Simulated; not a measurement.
The numbers below are computed, except where a source is named.
All-electron atom: Cr4+ in [Ar] 3d2 (the NIST ground configuration). Level of theory: scalar-relativistic Kohn-Sham, LDA (Slater exchange, Perdew-Wang correlation), spin-polarised, spherical densities, point nucleus; open shells are filled with parallel spins first (a radial shooting solver on a logarithmic mesh with Libxc functionals).

Local quantities along the radius. ELF = 1/(1 + alpha^2) is the electron localisation function; alpha = (tau - tau_W)/tau_unif compares the Pauli kinetic energy density with that of the uniform gas (summed over spins); s = |grad rho|/(2 (3 pi^2)^(1/3) rho^(4/3)) is the reduced gradient; r v_xc is r times the local exchange-correlation potential of spin up (hartree bohr); 4 pi r^2 rho is in e/bohr. tau is taken from the large components.

r (bohr)    ELF    alpha       s    r v_xc  4 pi r^2 rho
0.003977  1.000  0.01645  0.4448  -0.07999         1.652
0.004521  1.000  0.01693  0.4417  -0.09001         2.070
0.005179  1.000  0.01756  0.4398   -0.1019         2.622
0.005886  1.000  0.01830  0.4394   -0.1144         3.261
0.00669   1.000  0.01921  0.4402   -0.1282         4.037
0.007604  1.000  0.02032  0.4424   -0.1434         4.972
0.008642  1.000  0.02170  0.4459   -0.1601         6.087
0.009822  0.999  0.02341  0.4509   -0.1784         7.402
0.01116   0.999  0.02553  0.4575   -0.1982         8.932
0.01269   0.999  0.02820  0.4658   -0.2196         10.69
0.01442   0.999  0.03160  0.4760   -0.2426         12.66
0.01639   0.999  0.03598  0.4885   -0.2669         14.83
0.01863   0.998  0.04172  0.5034   -0.2925         17.15
0.02117   0.998  0.04938  0.5211   -0.3190         19.56
0.02426   0.996  0.06056  0.5434   -0.3478         22.10
0.02757   0.994  0.07535  0.5682   -0.3750         24.33
0.03133   0.991  0.09646  0.5970   -0.4017         26.26
0.03561   0.984   0.1273  0.6301   -0.4270         27.71
0.04047   0.971   0.1736  0.6671   -0.4505         28.56
0.046     0.944   0.2444  0.7069   -0.4713         28.69
0.05228   0.889   0.3541  0.7462   -0.4890         28.10
0.05942   0.785   0.5227  0.7781   -0.5035         26.90
0.06753   0.627   0.7707  0.7906   -0.5156         25.31
0.07676   0.454    1.096  0.7664   -0.5272         23.69
0.08724   0.329    1.429  0.6906   -0.5416         22.48
0.09915   0.276    1.619  0.5680   -0.5626         22.08
0.1127    0.295    1.544  0.4342   -0.5938         22.74
0.1291    0.392    1.244  0.3319   -0.6387         24.60
0.1467    0.536   0.9306  0.2964   -0.6888         27.06
0.1668    0.677   0.6908  0.3126   -0.7412         29.54
0.1895    0.774   0.5398  0.3646   -0.7891         31.20
0.2154    0.825   0.4604  0.4414   -0.8263         31.28
0.2448    0.837   0.4412  0.5386   -0.8476         29.39
0.2783    0.804   0.4930  0.6549   -0.8498         25.66
0.3163    0.689   0.6715  0.7816   -0.8334         20.81
0.3595    0.449    1.109  0.8794   -0.8050         15.95
0.4086    0.218    1.895  0.8494   -0.7801         12.20
0.4643    0.142    2.460  0.6116   -0.7807         10.26
0.5278    0.204    1.977  0.3301   -0.8197         10.14
0.5998    0.426    1.161  0.2234   -0.8862         11.15
0.6872    0.686   0.6768  0.2731   -0.9607         12.35
0.781     0.801   0.4991  0.3830    -1.013         12.64
0.8877    0.832   0.4487  0.5192    -1.036         11.71
1.009     0.819   0.4694  0.6820    -1.026         9.729
1.147     0.766   0.5530  0.8869   -0.9820         7.221
1.303     0.657   0.7230   1.161   -0.9089         4.777
1.481     0.480    1.042   1.545   -0.8131         2.810
1.684     0.270    1.644   2.105   -0.7027         1.465
1.913     0.112    2.813   2.947   -0.5861        0.6749
2.175     0.036    5.149   4.252   -0.4709        0.2743
2.472     0.010    9.946   6.349   -0.3635       0.09816
2.809     0.002    20.24   9.884   -0.2685       0.03073
3.218     0.000    46.41   16.76   -0.1843      0.007604
3.658     0.000    112.6   29.50   -0.1218      0.001706
4.157     0.000    314.4   56.26  -0.07513     0.0003093

On this mesh the ELF has minima near r = 0.099, 0.46 bohr, which separate the shells, and maxima near 0.24 (0.84), 0.89 (0.83).

The calculation behind this took 0.18 s (wall time) on one thread (processor not recorded).
